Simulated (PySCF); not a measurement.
PySCF input for FGeH6NSi, SMILES F[SiH2][NH][GeH3], HF/def2-TZVP. Geometry: B3LYP-D3(BJ)/def2-SVP. This is a generated structure with no PubChem entry under its InChIKey; it may be hypothetical. The values are those of a single conformer.

```python
import numpy as np
from pyscf import gto, scf, dft, lo
from pyscf.data import radii
from pyscf.prop.polarizability import rks as pol

mol = gto.M(
    atom='''
    Si    1.72122088   -0.44707022    0.12209449
    F     2.13255172   -0.70242839   -1.43839397
    N     0.39786710    0.63342541    0.29731524
    Ge   -1.41461632    0.24276555    0.21360214
    H     2.92213309    0.13850497    0.77087135
    H     1.33337400   -1.76879133    0.67170542
    H     0.61737811    1.62732417    0.27532894
    H    -2.02305855    0.70916903   -1.12684547
    H    -2.13438337    0.95716909    1.37623503
    H    -1.52284844   -1.28501254    0.35245274
    ''',
    basis='def2-TZVP',
    charge=0,
    spin=0,
    max_memory=1600,
    verbose=4,
)
mf = scf.RHF(mol).density_fit(auxbasis='def2-universal-jkfit')
mf.conv_tol = 1e-10
mf.max_cycle = 100
mf.kernel()
mf.analyze()

# [left out here: the lines that compute and print the populations, bond orders and multipoles]
```

Log of the run:

```
PySCF version 2.14.0

[INPUT] verbose = 4
[INPUT] num. atoms = 10
[INPUT] num. electrons = 68
[INPUT] charge = 0
[INPUT] spin (= nelec alpha-beta = 2S) = 0
[INPUT] symmetry False subgroup None
[INPUT] Mole.unit = angstrom
[INPUT] Symbol           X                Y                Z      unit          X                Y                Z       unit  Magmom
[INPUT]  1 Si     1.721220880000  -0.447070220000   0.122094490000 AA    3.252636063083  -0.844840274249   0.230725147418 Bohr   0.0
[INPUT]  2 F      2.132551720000  -0.702428390000  -1.438393970000 AA    4.029938697270  -1.327397279219  -2.718170662526 Bohr   0.0
[INPUT]  3 N      0.397867100000   0.633425410000   0.297315240000 AA    0.751859852975   1.197000545240   0.561844376259 Bohr   0.0
[INPUT]  4 Ge    -1.414616320000   0.242765550000   0.213602140000 AA   -2.673237416140   0.458760401979   0.403649544221 Bohr   0.0
[INPUT]  5 H      2.922133090000   0.138504970000   0.770871350000 AA    5.522031239629   0.261736460191   1.456735728774 Bohr   0.0
[INPUT]  6 H      1.333374000000  -1.768791330000   0.671705420000 AA    2.519711681616  -3.342531185205   1.269339280186 Bohr   0.0
[INPUT]  7 H      0.617378110000   1.627324170000   0.275328940000 AA    1.166675543202   3.075196997185   0.520296290767 Bohr   0.0
[INPUT]  8 H     -2.023058550000   0.709169030000  -1.126845470000 AA   -3.823026593460   1.340135242723  -2.129429323007 Bohr   0.0
[INPUT]  9 H     -2.134383370000   0.957169090000   1.376235030000 AA   -4.033400014126   1.808787434999   2.600707289733 Bohr   0.0
[INPUT] 10 H     -1.522848440000  -1.285012540000   0.352452740000 AA   -2.877766480821  -2.428321767232   0.666039150453 Bohr   0.0

nuclear repulsion = 347.27260215576
number of shells = 75
number of NR pGTOs = 303
number of NR cGTOs = 183
basis = def2-TZVP
ecp = {}


******** <class 'pyscf.df.df_jk.DFRHF'> ********
method = DFRHF
initial guess = minao
damping factor = 0
level_shift factor = 0
DIIS = <class 'pyscf.scf.diis.CDIIS'>
diis_start_cycle = 1
diis_space = 8
diis_damp = 0
SCF conv_tol = 1e-10
SCF conv_tol_grad = None
SCF max_cycles = 100
direct_scf = False
Set gradient conv threshold to 1e-05
Initial guess from minao.
******** <class 'pyscf.df.df.DF'> ********
auxbasis = def2-universal-jkfit
init E= -2521.09538509302
  HOMO = -0.295702836531838  LUMO = 0.0504319907441831  gap/eV = 9.41881
cycle= 1 E= -2521.78439717057  delta_E= -0.689  |g|= 0.621  |ddm|= 2.27
  HOMO = -0.409193693272286  LUMO = 0.0950696288818814  gap/eV = 13.72170
cycle= 2 E= -2521.84732097352  delta_E= -0.0629  |g|= 0.397  |ddm|= 0.503
  HOMO = -0.417309218080715  LUMO = 0.103707693910395  gap/eV = 14.17759
cycle= 3 E= -2521.86570396354  delta_E= -0.0184  |g|= 0.0482  |ddm|= 0.176
  HOMO = -0.411519754807905  LUMO = 0.110347837966885  gap/eV = 14.20074
cycle= 4 E= -2521.86666455329  delta_E= -0.000961  |g|= 0.00907  |ddm|= 0.0705
  HOMO = -0.411734054503258  LUMO = 0.110086297565683  gap/eV = 14.19946
cycle= 5 E= -2521.86669472963  delta_E= -3.02e-05  |g|= 0.00214  |ddm|= 0.012
  HOMO = -0.412237340342298  LUMO = 0.109936495353938  gap/eV = 14.20907
cycle= 6 E= -2521.86669631943  delta_E= -1.59e-06  |g|= 0.000917  |ddm|= 0.00236
  HOMO = -0.41204681717101  LUMO = 0.109981802974947  gap/eV = 14.20512
cycle= 7 E= -2521.8666965799  delta_E= -2.6e-07  |g|= 0.000252  |ddm|= 0.000855
  HOMO = -0.412075337473131  LUMO = 0.109983077916592  gap/eV = 14.20593
cycle= 8 E= -2521.86669661195  delta_E= -3.21e-08  |g|= 6.1e-05  |ddm|= 0.000366
  HOMO = -0.412072833115031  LUMO = 0.109983353032359  gap/eV = 14.20587
cycle= 9 E= -2521.86669661418  delta_E= -2.23e-09  |g|= 1.74e-05  |ddm|= 0.000106
  HOMO = -0.412071336643024  LUMO = 0.109983756285818  gap/eV = 14.20584
cycle= 10 E= -2521.8666966143  delta_E= -1.2e-10  |g|= 7.27e-06  |ddm|= 2.06e-05
  HOMO = -0.412072182737817  LUMO = 0.109983633057695  gap/eV = 14.20586
cycle= 11 E= -2521.86669661432  delta_E= -1.91e-11  |g|= 1.84e-06  |ddm|= 8.13e-06
  HOMO = -0.412072135768956  LUMO = 0.109983609680243  gap/eV = 14.20586
Extra cycle  E= -2521.86669661432  delta_E= 2.73e-12  |g|= 8.93e-07  |ddm|= 2.53e-06
converged SCF energy = -2521.86669661432
**** SCF Summaries ****
Total Energy =                       -2521.866696614316879
Nuclear Repulsion Energy =             347.272602155759671
One-electron Energy =                -4206.820124180160747
Two-electron Energy =                 1337.680825410084026
Two-electron Coulomb Energy =         1454.568414395911077
DFT Exchange-Correlation Energy =     -116.887588985827051
HOMO-LUMO gap [eV] =                    14.205860413377032
**** MO energy ****
MO #1   energy= -405.245497600535  occ= 2
MO #2   energy= -68.8147622950995  occ= 2
MO #3   energy= -52.1524909227492  occ= 2
MO #4   energy= -46.2403726291898  occ= 2
MO #5   energy= -46.2401626828236  occ= 2
MO #6   energy= -46.2400945176703  occ= 2
MO #7   energy= -26.2664804948646  occ= 2
MO #8   energy= -15.5472677931922  occ= 2
MO #9   energy= -7.19753634719787  occ= 2
[...]
pop of  0 Si 2px          1.99999
pop of  0 Si 2py          1.99999
pop of  0 Si 2pz          1.99999
pop of  0 Si 3px          0.64508
pop of  0 Si 3py          0.69063
pop of  0 Si 3pz          0.45632
pop of  0 Si 4px          0.00988
pop of  0 Si 4py          0.01149
pop of  0 Si 4pz          0.01220
pop of  0 Si 5px          0.00109
pop of  0 Si 5py          0.00072
pop of  0 Si 5pz          0.00161
pop of  0 Si 6px          0.00003
pop of  0 Si 6py          0.00002
pop of  0 Si 6pz          0.00003
pop of  0 Si 3dxy         0.01193
pop of  0 Si 3dyz         0.01676
pop of  0 Si 3dz^2        0.01001
pop of  0 Si 3dxz         0.01846
pop of  0 Si 3dx2-y2      0.00750
pop of  0 Si 4dxy         0.00243
pop of  0 Si 4dyz         0.00171
pop of  0 Si 4dz^2        0.00324
pop of  0 Si 4dxz         0.00249
pop of  0 Si 4dx2-y2      0.00232
pop of  0 Si 4f-3         0.00063
pop of  0 Si 4f-2         0.00102
pop of  0 Si 4f-1         0.00085
pop of  0 Si 4f+0         0.00161
pop of  0 Si 4f+1         0.00101
pop of  0 Si 4f+2         0.00016
pop of  0 Si 4f+3         0.00025
pop of  1 F 1s            1.99999
pop of  1 F 2s            1.85183
pop of  1 F 3s            0.00267
pop of  1 F 4s            0.00056
pop of  1 F 5s            0.00008
pop of  1 F 2px           1.93772
pop of  1 F 2py           1.94413
pop of  1 F 2pz           1.82136
pop of  1 F 3px           0.00242
pop of  1 F 3py           0.00257
pop of  1 F 3pz           0.00067
pop of  1 F 4px           0.00125
pop of  1 F 4py           0.00113
pop of  1 F 4pz           0.00311
pop of  1 F 3dxy          0.00016
pop of  1 F 3dyz          0.00182
pop of  1 F 3dz^2         0.00415
pop of  1 F 3dxz          0.00215
pop of  1 F 3dx2-y2       0.00021
pop of  1 F 4dxy          0.00003
pop of  1 F 4dyz          0.00027
pop of  1 F 4dz^2         0.00070
pop of  1 F 4dxz          0.00033
pop of  1 F 4dx2-y2       0.00004
pop of  1 F 4f-3          0.00000
pop of  1 F 4f-2          0.00001
pop of  1 F 4f-1          0.00006
pop of  1 F 4f+0          0.00012
pop of  1 F 4f+1          0.00008
pop of  1 F 4f+2          0.00001
pop of  1 F 4f+3          0.00000
pop of  2 N 1s            1.99999
pop of  2 N 2s            1.37151
pop of  2 N 3s            0.00108
pop of  2 N 4s            0.00287
pop of  2 N 5s            0.00016
pop of  2 N 2px           1.39290
pop of  2 N 2py           1.29292
pop of  2 N 2pz           1.76063
pop of  2 N 3px           0.00196
pop of  2 N 3py           0.00108
pop of  2 N 3pz           0.02474
pop of  2 N 4px           0.00371
pop of  2 N 4py           0.00191
pop of  2 N 4pz           0.00039
pop of  2 N 3dxy          0.00150
pop of  2 N 3dyz          0.00036
pop of  2 N 3dz^2         0.00238
pop of  2 N 3dxz          0.00036
pop of  2 N 3dx2-y2       0.00077
pop of  2 N 4dxy          0.00017
pop of  2 N 4dyz          0.00011
pop of  2 N 4dz^2         0.00026
pop of  2 N 4dxz          0.00013
pop of  2 N 4dx2-y2       0.00031
pop of  2 N 4f-3          0.00046
pop of  2 N 4f-2          0.00003
pop of  2 N 4f-1          0.00036
pop of  2 N 4f+0          0.00042
pop of  2 N 4f+1          0.00036
pop of  2 N 4f+2          0.00001
pop of  2 N 4f+3          0.00027
pop of  3 Ge 1s           1.99998
pop of  3 Ge 2s           1.99980
pop of  3 Ge 3s           1.99919
pop of  3 Ge 4s           1.03875
pop of  3 Ge 5s           0.00184
pop of  3 Ge 6s           0.00129
pop of  3 Ge 2px          1.99997
pop of  3 Ge 2py          1.99997
pop of  3 Ge 2pz          1.99997
pop of  3 Ge 3px          1.99983
pop of  3 Ge 3py          1.99986
pop of  3 Ge 3pz          1.99986
pop of  3 Ge 4px          0.57213
pop of  3 Ge 4py          0.80091
pop of  3 Ge 4pz          0.82109
pop of  3 Ge 5px          0.00723
pop of  3 Ge 5py          0.00753
pop of  3 Ge 5pz          0.00832
pop of  3 Ge 6px          0.00027
pop of  3 Ge 6py          0.00037
pop of  3 Ge 6pz          0.00037
pop of  3 Ge 3dxy         1.99987
pop of  3 Ge 3dyz         1.99985
pop of  3 Ge 3dz^2        1.99976
pop of  3 Ge 3dxz         1.99983
pop of  3 Ge 3dx2-y2      1.99965
pop of  3 Ge 4dxy         0.00183
pop of  3 Ge 4dyz         0.00313
pop of  3 Ge 4dz^2        0.00540
pop of  3 Ge 4dxz         0.00851
pop of  3 Ge 4dx2-y2      0.00684
pop of  3 Ge 5dxy         0.00047
pop of  3 Ge 5dyz         0.00129
pop of  3 Ge 5dz^2        0.00186
pop of  3 Ge 5dxz         0.00394
pop of  3 Ge 5dx2-y2      0.00185
pop of  3 Ge 6dxy         0.00043
pop of  3 Ge 6dyz         0.00025
pop of  3 Ge 6dz^2        0.00013
pop of  3 Ge 6dxz         0.00068
pop of  3 Ge 6dx2-y2      0.00019
pop of  3 Ge 4f-3         0.00039
pop of  3 Ge 4f-2         0.00004
pop of  3 Ge 4f-1         0.00047
pop of  3 Ge 4f+0         0.00036
pop of  3 Ge 4f+1         0.00073
pop of  3 Ge 4f+2         0.00054
pop of  3 Ge 4f+3         0.00024
pop of  4 H 1s            1.15022
pop of  4 H 2s            0.00350
pop of  4 H 3s            0.00122
pop of  4 H 2px           0.00423
pop of  4 H 2py           0.00121
pop of  4 H 2pz           0.00114
pop of  5 H 1s            1.15064
pop of  5 H 2s            0.00333
pop of  5 H 3s            0.00114
pop of  5 H 2px           0.00061
pop of  5 H 2py           0.00522
pop of  5 H 2pz           0.00085
pop of  6 H 1s            0.75618
pop of  6 H 2s            0.00497
pop of  6 H 3s            0.00306
pop of  6 H 2px           0.00033
pop of  6 H 2py           0.00099
pop of  6 H 2pz           0.00147
pop of  7 H 1s            1.11603
pop of  7 H 2s            0.00295
pop of  7 H 3s            0.00116
pop of  7 H 2px           0.00058
pop of  7 H 2py           0.00040
pop of  7 H 2pz           0.00291
pop of  8 H 1s            1.11324
pop of  8 H 2s            0.00285
pop of  8 H 3s            0.00098
pop of  8 H 2px           0.00079
pop of  8 H 2py           0.00085
pop of  8 H 2pz           0.00211
pop of  9 H 1s            1.10497
pop of  9 H 2s            0.00285
pop of  9 H 3s            0.00065
pop of  9 H 2px           0.00007
pop of  9 H 2py           0.00354
pop of  9 H 2pz           0.00007
 [note: PySCF takes these on meta-Lowdin orbitals]
 ** Mulliken atomic charges  **
charge of    0Si =      1.18809
charge of    1F =     -0.57964
charge of    2N =     -0.86410
charge of    3Ge =      0.70296
charge of    4H =     -0.16152
charge of    5H =     -0.16178
charge of    6H =      0.23299
charge of    7H =     -0.12404
charge of    8H =     -0.12083
charge of    9H =     -0.11214
Dipole moment(X, Y, Z, Debye): -1.16732,  1.17713,  1.36363
Mulliken charges [ 0.8068 -0.4382 -0.7828  0.3737 -0.0748 -0.069   0.2482 -0.0271 -0.0268
 -0.0099] spin [0. 0. 0. 0. 0. 0. 0. 0. 0. 0.]
lowdin charges [ 0.1848 -0.0956 -0.3309  0.4434 -0.064  -0.0595  0.1695 -0.0863 -0.086
 -0.0754] spin [0. 0. 0. 0. 0. 0. 0. 0. 0. 0.]
meta_lowdin charges [ 1.1881 -0.5796 -0.8641  0.703  -0.1615 -0.1618  0.233  -0.124  -0.1208
 -0.1121] spin [0. 0. 0. 0. 0. 0. 0. 0. 0. 0.]
IAO charges [ 1.3624 -0.6064 -1.0042  0.8427 -0.2021 -0.2034  0.2647 -0.1574 -0.1531
 -0.1432] spin [0. 0. 0. 0. 0. 0. 0. 0. 0. 0.]
bond order Si1-F2: Mayer 0.924, Wiberg (Lowdin) 1.588
bond order Si1-N3: Mayer 1.122, Wiberg (Lowdin) 1.502
bond order Si1-Ge4: Mayer 0.025, Wiberg (Lowdin) 0.182
bond order N3-Ge4: Mayer 0.879, Wiberg (Lowdin) 1.235
bond order Si1-H5: Mayer 0.972, Wiberg (Lowdin) 0.946
bond order Si1-H6: Mayer 0.972, Wiberg (Lowdin) 0.944
bond order Si1-H7: Mayer 0.021, Wiberg (Lowdin) 0.102
bond order N3-H7: Mayer 0.903, Wiberg (Lowdin) 0.909
bond order Ge4-H8: Mayer 0.969, Wiberg (Lowdin) 0.971
bond order Ge4-H9: Mayer 0.972, Wiberg (Lowdin) 0.969
bond order Ge4-H10: Mayer 0.980, Wiberg (Lowdin) 0.960
dipole / D [-1.1673  1.1771  1.3636] traceless quadrupole (Buckingham) / D A [[-0.6571  2.5045  5.0001]
 [ 2.5045  5.0826 -1.8063]
 [ 5.0001 -1.8063 -4.4255]]
ESP charges [ 0.6818 -0.3183 -0.7622  0.4874 -0.1208 -0.0922  0.3748 -0.0848 -0.1015
 -0.0642]
Isotropic polarizability 56.2487049459
Polarizability anisotropy 12.3353821557
 [note: both in bohr^3; PySCF takes this anisotropy from the diagonal elements alone, so it depends on the axes and lies below the rotationally invariant value]
```

The run converged.
